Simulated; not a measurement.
Reactions of `N=C[CH2][SnH3]`.

Gas-phase electronic energies from the program, PBE0-D4/def2-TZVP geometries. CCSD(T)/CBS adds triple-zeta CCSD(T) − MP2 to the extrapolated MP2 energy (def2 sets, frozen cores). This one scheme is used for every species. DFT in def2-TZVPP. Triplets are unrestricted, without spin–orbit coupling. def2 core potentials past Kr. For Se, Sn outer-core shells are correlated without core-valence functions, which leaves a few kJ/mol of doubt a bond. Scalar relativity is left out up to krypton. Each species was taken in one conformer, which may not be the lowest.

```
                                                     reaction  CCSD(T)/CBS(def2) (kJ/mol)
                `N=C[CH2][SnH3]` + H–F → `[F][SnH3]` + `CC=N`                           ?
        `N=C[CH2][SnH3]` → `[CH2]` (triplet) + `N=[CH][SnH3]`                         477
    `N=C[CH2][SnH3]` + silanol → `O[SiH2][CH2][SnH3]` + `C=N`                         -30
           `N=C[CH2][SnH3]` + CH₃SH → `CSC=N` + `[CH3][SnH3]`                         -15
                       `N=C[CH2][SnH3]` → `C[N]1[CH2][SnH2]1`                           ?
`N=C[CH2][SnH3]` + `CCO[SiH3]` → `CC[O][SnH3]` + `N=CC[SiH3]`                          65
         `N=C[CH2][SnH3]` + `C[SeH]` → `C[Se]CC=N` + `[SnH4]`                           ?
 `N=C[CH2][SnH3]` + `FCC(F)Cl` → `FC[CH](F)[SnH3]` + `N=CCCl`                          35
          `N=C[CH2][SnH3]` + `CBC` → `C[B](C)[SnH3]` + `CC=N`                          -7
```

**Question.** Fill in the missing values. (An estimate is asked.)

**Answer.** The program gave: `N=C[CH2][SnH3]` + H–F → `[F][SnH3]` + `CC=N`: -60.1 kJ/mol; `N=C[CH2][SnH3]` → `C[N]1[CH2][SnH2]1`: +70.0 kJ/mol; `N=C[CH2][SnH3]` + `C[SeH]` → `C[Se]CC=N` + `[SnH4]`: +26.7 kJ/mol.

Largest T1 diagnostic: 0.015, for `C[N]1[CH2][SnH2]1`.

Wall times of runs on species here (2 to 13 atoms): PBE0-D4/def2-TZVPP single point (24 runs), 0.15 to 4.1 s each; PBE0-D4/def2-TZVP relaxation (24 runs), 0.76 to 73 s each; PBE0-D4/def2-TZVP vibrational analysis (19 runs), 1.2 s to 2.9 min each; CCSD(T)/def2-TZVPP single point (24 runs), 0.25 s to 5.6 min each. They ran on 2 to 4 threads of various AMD EPYC, Arm Neoverse and Intel Xeon processors (where recorded). Some hosts were shared, so the times are rough. The program was a development build.
